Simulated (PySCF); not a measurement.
# A run with a changed setting

The sound run of [Dy(C6H6)Cl2]+ (singlet in the valence; each metal's 4f electrons, 9 of them, lie in its core potential, out of spins and levels) uses PySCF 2.14.0, RKS r2SCAN, Dy lcecp-1-SVP with ECP55, C def2-SVP, H def2-SVP, Cl def2-SVP; non-relativistic Hamiltonian with scalar-relativistic core potentials where named; density fitting; no spin-orbit coupling, grid (50, 194), threshold 1e-8 and 55 cycles at the relaxed geometry. This run, with dm0 from free metal ions and neutral atoms, differs:

```python
mol = gto.M(atom='''
Dy     0.00000     0.00000    -0.48131
C      1.22233     0.70353     2.01507
C      0.00000     1.40509     2.00692
C     -1.22233     0.70353     2.01507
C     -1.22233    -0.70353     2.01507
C     -0.00000    -1.40509     2.00692
C      1.22233    -0.70353     2.01507
H      2.17052     1.24999     2.01866
H      0.00000     2.50046     2.01570
H     -2.17052     1.24999     2.01866
H     -2.17052    -1.24999     2.01866
H     -0.00000    -2.50046     2.01570
H      2.17052    -1.24999     2.01866
Cl     2.12011    -0.00000    -1.67340
Cl    -2.12011     0.00000    -1.67340''',
    basis={'Dy': 'lcecp-1-SVP', 'C': 'def2-SVP', 'H': 'def2-SVP', 'Cl': 'def2-SVP'},
    ecp={'Dy': 'lcecp-1-SVP'},
    charge=1, spin=0)
mf = dft.RKS(mol, xc='R2SCAN')
mf.grids.atom_grid = (50, 194)  # f atoms: unpruned, at least (60, 302)
mf = mf.density_fit()  # fitting sets: Dy AutoAux, C def2-universal-JKFIT, H def2-universal-JKFIT, Cl def2-universal-JKFIT
mf.conv_tol = 1e-08; mf.max_cycle = 3
mf.kernel(dm0)
```

What was changed, and how did it end?

The cycle limit was cut. The SCF did not converge. These settings are unsound on purpose: the numbers aren't the compound's.
```
init E= -1190.09415534371
cycle= 1 E= -1188.98405931933  delta_E= 1.11  |g|= 0.511  |ddm|= 5.63
cycle= 2 E= -1188.93879377174  delta_E= 0.0453  |g|= 0.644  |ddm|= 1.71
cycle= 3 E= -1189.05063634474  delta_E= -0.112  |g|= 0.203  |ddm|= 1.01
SCF not converged.
```

Run from Python with OMP_NUM_THREADS=4; the lines above give its settings.
It took 3.2 s on 4 threads of Arm Neoverse V2, on a shared host.

No frequency check is given that shows the relaxed geometry to be a minimum. An lcecp potential fixes the number of 4f electrons, so in runs with it no electron can move into or out of that shell.
